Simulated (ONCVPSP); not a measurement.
**Pseudopotential generation for Fr (Z = 87): ONCV, PBE, fully relativistic.**

| Property | Result |
| --- | --- |
| Element | francium |
| Generator | ONCVPSP 4.0.1 |
| Type | optimised norm-conserving Vanderbilt (ONCV) |
| Functional | PBE |
| Relativity | fully relativistic |
| Frozen core | [Xe] 4f14 5d10 |
| Valence charge | 9 |
| Reference configuration | 6s2 6p6 6d1 |
| Partial waves | 6s: rc 1.80 bohr, ncon 3, nbas 6, qcut 3.4 1/bohr, 2 projectors, debl 3.6 Ha; 6p: rc 3.00 bohr, ncon 3, nbas 7, qcut 4.9 1/bohr, 1 projector; 6d: rc 4.00 bohr, ncon 4, nbas 9, qcut 2.2 1/bohr, 2 projectors, debl 1 Ha |
| Local potential | polynomial inside 1.75 bohr (lpopt 3, dvloc0 0 Ha) |
| Core correction | polynomial model core, fcfact 0.45 |

Open shells are filled in proportion to 2j + 1.

All-electron outer shells of the reference configuration (PBE, scalar-relativistic, ld1.x):

| shell | level (eV) | outermost node (bohr) | outermost maximum (bohr) |
| --- | --- | --- | --- |
| 6s | -29.06 | 0.88 | 1.58 |
| 6p | -12.81 | 1.01 | 1.93 |
| 6d | -0.61 | 1.29 | 4.14 |

Task: Does the generator finish with these settings?

Result: Yes, a potential is produced and its reference levels are reproduced.

Task: Estimate the cutoffs (Ha) at which the residual kinetic energy of the hardest occupied pseudo-wave falls to 1 and 0.1 mHa per electron.

Result: 26 Ha and 45 Ha.

Task: What does a ghost test show?

Result: Ghosts flagged at negative energy: d5/2 at -73.1 eV; GHOST(+) flagged for d3/2 at 42.3 eV, s at 100.5 eV. A true bound ghost makes a file unfit for plane-wave use.

Task: Which valence shell sets the plane-wave cutoff?

Result: 6s: 26 Ha for 1 mHa per electron, against 6 Ha for 6p.

Its largest configuration-test error is +1.7 meV (6s2 6p6 6d0 7s1). 1 of 4 tests not solved or not reliable.

Cost: the ONCVPSP run behind this took 9.4 s of wall time on one thread (processor not recorded).
